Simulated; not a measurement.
Nudged elastic band run: B16IN16

Input:

```yaml
crystal:
  lattice:
    - [10.04, 0.0, 0.0]
    - [-5.02, 8.694895, 0.0]
    - [0.0, 0.0, 12.0]
  atoms:
    - { symbol: B, position: [0.00292258, -0.00078544, 0.08028731] }
    - { symbol: "N", position: [0.16949037, 0.08233171, 0.08004885] }
    - { symbol: B, position: [0.00291953, 0.24881998, 0.080268] }
    - { symbol: "N", position: [0.16949359, 0.33226873, 0.08004636] }
    - { symbol: B, position: [0.0036144, 0.49814659, 0.08432912] }
    - { symbol: "N", position: [0.16954974, 0.5822205, 0.08112708] }
    - { symbol: B, position: [0.00363044, 0.75060132, 0.08435541] }
    - { symbol: "N", position: [0.16955841, 0.83245071, 0.08111378] }
    - { symbol: B, position: [0.25295066, -0.00077987, 0.08023234] }
    - { symbol: "N", position: [0.41946591, 0.08230017, 0.07981851] }
    - { symbol: B, position: [0.25280722, 0.24895787, 0.08003335] }
    - { symbol: "N", position: [0.41943301, 0.3322733, 0.08003898] }
    - { symbol: B, position: [0.25294365, 0.49884408, 0.08026867] }
    - { symbol: "N", position: [0.41946309, 0.58227505, 0.07987687] }
    - { symbol: B, position: [0.25291403, 0.74901236, 0.08111406] }
    - { symbol: "N", position: [0.41943317, 0.83227291, 0.08021785] }
    - { symbol: B, position: [0.50279727, -0.00103276, 0.08014979] }
    - { symbol: "N", position: [0.66949174, 0.08233167, 0.08020467] }
    - { symbol: B, position: [0.50254353, 0.24881387, 0.08021707] }
    - { symbol: "N", position: [0.66931238, 0.33220381, 0.08109024] }
    - { symbol: B, position: [0.50254909, 0.49884137, 0.080277] }
    - { symbol: "N", position: [0.66931693, 0.58222549, 0.08120481] }
    - { symbol: B, position: [0.50279592, 0.74893774, 0.08020677] }
    - { symbol: "N", position: [0.66948895, 0.83227427, 0.08027739] }
    - { symbol: B, position: [0.75282792, -0.00103164, 0.08020351] }
    - { symbol: "N", position: [0.91949052, 0.0823027, 0.07987455] }
    - { symbol: B, position: [0.75275318, 0.24885103, 0.08109838] }
    - { symbol: "N", position: [0.91954491, 0.33221392, 0.08112262] }
    - { symbol: B, position: [0.75116236, 0.49813162, 0.08433945] }
    - { symbol: "N", position: [0.91946736, 0.5822961, 0.08872097], spin: 0.09 }
    - { symbol: B, position: [0.7527492, 0.74901436, 0.08117697] }
    - { symbol: "N", position: [0.9195389, 0.83244806, 0.08121589] }
    - { symbol: I, position: [-0.08068675, 0.5824959, 0.34210896], spin: 0.55 }
magnetization:
  spin_polarized: true
basis:
  ecutwfc: 420.0
kpoints:
  mp_grid: { grid: [1, 1, 1] }
hamiltonian:
  xc: pbe
scf:
  occupations: { method: gaussian, width: 0.05 }
  lower_state_search: "off"
neb:
  images: 3
  f_tol: 0.03
  initial_path: idpp
  max_iterations: 42
  final_atoms:
    - { symbol: B, position: [0.0027492, -0.00098564, 0.08117697] }
    - { symbol: "N", position: [0.1695389, 0.08244806, 0.08121589] }
    - { symbol: B, position: [0.00282792, 0.24896836, 0.08020351] }
    - { symbol: "N", position: [0.16949052, 0.3323027, 0.07987455] }
    - { symbol: B, position: [0.00275318, 0.49885103, 0.08109838] }
    - { symbol: "N", position: [0.16954491, 0.58221392, 0.08112262] }
    - { symbol: B, position: [0.00116236, 0.74813162, 0.08433945] }
    - { symbol: "N", position: [0.16946736, 0.8322961, 0.08872097] }
    - { symbol: B, position: [0.25363044, 0.00060132, 0.08435541] }
    - { symbol: "N", position: [0.41955841, 0.08245071, 0.08111378] }
    - { symbol: B, position: [0.25292258, 0.24921456, 0.08028731] }
    - { symbol: "N", position: [0.41949037, 0.33233171, 0.08004885] }
    - { symbol: B, position: [0.25291953, 0.49881998, 0.080268] }
    - { symbol: "N", position: [0.41949359, 0.58226873, 0.08004636] }
    - { symbol: B, position: [0.2536144, 0.74814659, 0.08432912] }
    - { symbol: "N", position: [0.41954974, 0.8322205, 0.08112708] }
    - { symbol: B, position: [0.50291403, -0.00098764, 0.08111406] }
    - { symbol: "N", position: [0.66943317, 0.08227291, 0.08021785] }
    - { symbol: B, position: [0.50295066, 0.24922013, 0.08023234] }
    - { symbol: "N", position: [0.66946591, 0.33230017, 0.07981851] }
    - { symbol: B, position: [0.50280722, 0.49895787, 0.08003335] }
    - { symbol: "N", position: [0.66943301, 0.5822733, 0.08003898] }
    - { symbol: B, position: [0.50294365, 0.74884408, 0.08026867] }
    - { symbol: "N", position: [0.66946309, 0.83227505, 0.07987687] }
    - { symbol: B, position: [0.75279592, -0.00106226, 0.08020677] }
    - { symbol: "N", position: [0.91948895, 0.08227427, 0.08027739] }
    - { symbol: B, position: [0.75279727, 0.24896724, 0.08014979] }
    - { symbol: "N", position: [0.91949174, 0.33233167, 0.08020467] }
    - { symbol: B, position: [0.75254353, 0.49881387, 0.08021707] }
    - { symbol: "N", position: [0.91931238, 0.58220381, 0.08109024] }
    - { symbol: B, position: [0.75254909, 0.74884137, 0.080277] }
    - { symbol: "N", position: [0.91931693, 0.83222549, 0.08120481] }
    - { symbol: I, position: [0.16931325, 0.8324959, 0.34210896] }
  order_check: true
```

Command:

```bash
$ dft run input.yaml --threads 2 --pin off --max-ram 5120MiB --backend cpu --events-out ev --progress --plain --runs-dir out
```

Output, in part (warnings, iteration lines):

```
NEB end point (image 0): max|allowed force component| = 5.016e-3 eV/Å (the criterion of neb.relax_end_points is 1.000e-2)
NEB end point (image 4): max|allowed force component| = 5.014e-3 eV/Å (the criterion of neb.relax_end_points is 1.000e-2)
NEB iter   1: max|band force component| = 5.009e-1 eV/Å  barrier→ = 0.0999 eV  barrier← = 0.0999 eV  Δτ_max = 0.0234 Å  (106 SCF iters)
NEB iter   2: max|band force component| = 2.299e-1 eV/Å  barrier→ = 0.0905 eV  barrier← = 0.0905 eV  CI = image 2  Δτ_max = 0.0482 Å  (30 SCF iters)
NEB iter   3: max|band force component| = 7.217e-2 eV/Å  barrier→ = 0.0876 eV  barrier← = 0.0876 eV  CI = image 2  Δτ_max = 0.0164 Å  (30 SCF iters)
NEB iter   4: max|band force component| = 1.638e-2 eV/Å  barrier→ = 0.0874 eV  barrier← = 0.0874 eV  CI = image 2  CI's point: of a kind that is not told: the force calls were inconclusive, a negative curvature could not be distinguished from the path's own, the only one lies far off the path, or fixed occupations may fill a level only in part  Δτ_max = 0.0000 Å  (328 SCF iters)
```

The run converged. By the program's own check the climbing image is of a kind that is not told: the force calls were inconclusive, a negative curvature could not be distinguished from the path's own, the only one lies far off the path, or fixed occupations may fill a level only in part (lowest curvatures found: -0.42 and 0.08 eV/Å²). Limits of this set-up: coarse k mesh, slab without dipole correction.

Final band:

| image | path coordinate (Å) | energy (eV) |
| --- | --- | --- |
| 0 | 0.00 | 0.000 |
| 1 | 0.64 | 0.035 |
| 2 | 1.29 | 0.087 |
| 3 | 1.93 | 0.035 |
| 4 | 2.58 | 0.000 |

Run time: 10 min on 2 threads of Arm Neoverse V1, with other jobs on the host, peak memory 2.3 GiB.
